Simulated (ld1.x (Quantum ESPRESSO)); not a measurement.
Scattering properties, TM potential for mercury (Hg)

ld1.x (Quantum ESPRESSO) 7.5 input, shortened:

```
&input
   title='Hg', zed=80., rel=1, dft='PW91', iswitch=3,
   config='[Xe] 4f14 5d10 6s2 6p0'
 /
 &inputp
   pseudotype=2, tm=.true., lloc=0,
   nlcc=.true., new_core_ps=.true., rcore=0.90
 /
3
5P  2  1   6.00   0.00  1.20  1.20  0.0
5D  3  2  10.00   0.00  2.35  2.35  0.0
5S  1  0   2.00   0.00  1.00  1.00  0.0
 &test
   configts(1)='5s2 5p6 5d10 6s2 6p0'
 /
```

Occupied shells without a wave of their own: 6s. They enter only through the test configuration that unscreens the potential, and ld1.x also counts them in the model core charge.

The phase is arctan(r·u′/u) with u = r·R(r), unwrapped; energies in Ry, scanned from -11 to 5 Ry. A pole is an energy at which the radial function vanishes at the test radius. The pseudo phase is shifted by a multiple of π to meet the all-electron one at the reference energy, and phase errors are pseudo minus all-electron; the curves can meet again beyond the range given. Levels narrower than the energy grid can be missing from the lists of poles. n/a: not evaluated, since a narrow level or a reset projector energy made the automatic matching unsafe.

Q: For each channel, where are the poles, and over which energies does the pseudopotential scatter like the atom?

A:

| channel | radius (bohr) | reference energy (Ry) | poles, all-electron | poles, pseudo | unbroken range about the reference energy with phases within 0.05 rad | phase error 1 Ry above the reference energy (rad) |
| --- | --- | --- | --- | --- | --- | --- |
| s | 2.55 | -8.69 | 1.46 | 1.38 | n/a | n/a |
| p | 2.55 | -4.89 | -4.86, 3.27 | -4.86, 3.20 | the whole range | -0.000 |
| d | 2.55 | -0.73 | -0.42 | -0.42 | below 2.2 | +0.001 |

ld1.x takes every shell without a wave as core, so the model core holds the 6s electrons as well and exchange and correlation see them twice. This cancels in the reference configuration, but the file is broken for other ones, and its errors say nothing about a proper core correction.

Phases in the p channel:

```json
{"E (Ry)": "-11.00", "all-electron": "1.449", "pseudo": "1.449"}
{"E (Ry)": "-10.52", "all-electron": "1.446", "pseudo": "1.446"}
{"E (Ry)": "-10.04", "all-electron": "1.442", "pseudo": "1.442"}
{"E (Ry)": "-9.56", "all-electron": "1.439", "pseudo": "1.439"}
{"E (Ry)": "-9.08", "all-electron": "1.435", "pseudo": "1.435"}
{"E (Ry)": "-8.60", "all-electron": "1.431", "pseudo": "1.431"}
{"E (Ry)": "-8.12", "all-electron": "1.426", "pseudo": "1.426"}
{"E (Ry)": "-7.64", "all-electron": "1.421", "pseudo": "1.421"}
{"E (Ry)": "-7.16", "all-electron": "1.415", "pseudo": "1.415"}
{"E (Ry)": "-6.68", "all-electron": "1.408", "pseudo": "1.408"}
{"E (Ry)": "-6.20", "all-electron": "1.399", "pseudo": "1.399"}
{"E (Ry)": "-5.72", "all-electron": "1.387", "pseudo": "1.387"}
{"E (Ry)": "-5.24", "all-electron": "1.360", "pseudo": "1.360"}
{"E (Ry)": "-4.76", "all-electron": "-1.697", "pseudo": "-1.697"}
{"E (Ry)": "-4.28", "all-electron": "-1.756", "pseudo": "-1.756"}
{"E (Ry)": "-3.80", "all-electron": "-1.776", "pseudo": "-1.776"}
{"E (Ry)": "-3.32", "all-electron": "-1.796", "pseudo": "-1.796"}
{"E (Ry)": "-2.84", "all-electron": "-1.819", "pseudo": "-1.819"}
{"E (Ry)": "-2.36", "all-electron": "-1.848", "pseudo": "-1.848"}
{"E (Ry)": "-1.88", "all-electron": "-1.887", "pseudo": "-1.887"}
{"E (Ry)": "-1.40", "all-electron": "-1.944", "pseudo": "-1.945"}
{"E (Ry)": "-0.92", "all-electron": "-2.038", "pseudo": "-2.040"}
{"E (Ry)": "-0.44", "all-electron": "-2.216", "pseudo": "-2.221"}
{"E (Ry)": "0.04", "all-electron": "-2.636", "pseudo": "-2.653"}
{"E (Ry)": "0.52", "all-electron": "-3.527", "pseudo": "-3.558"}
{"E (Ry)": "1.00", "all-electron": "-4.170", "pseudo": "-4.187"}
{"E (Ry)": "1.48", "all-electron": "-4.430", "pseudo": "-4.439"}
{"E (Ry)": "1.96", "all-electron": "-4.556", "pseudo": "-4.562"}
{"E (Ry)": "2.44", "all-electron": "-4.630", "pseudo": "-4.636"}
{"E (Ry)": "2.92", "all-electron": "-4.682", "pseudo": "-4.688"}
{"E (Ry)": "3.40", "all-electron": "-4.723", "pseudo": "-4.728"}
{"E (Ry)": "3.88", "all-electron": "-4.757", "pseudo": "-4.764"}
{"E (Ry)": "4.36", "all-electron": "-4.790", "pseudo": "-4.798"}
{"E (Ry)": "4.84", "all-electron": "-4.824", "pseudo": "-4.834"}
```

The calculation behind this needed 2.4 s of wall time on one thread (processor not recorded).
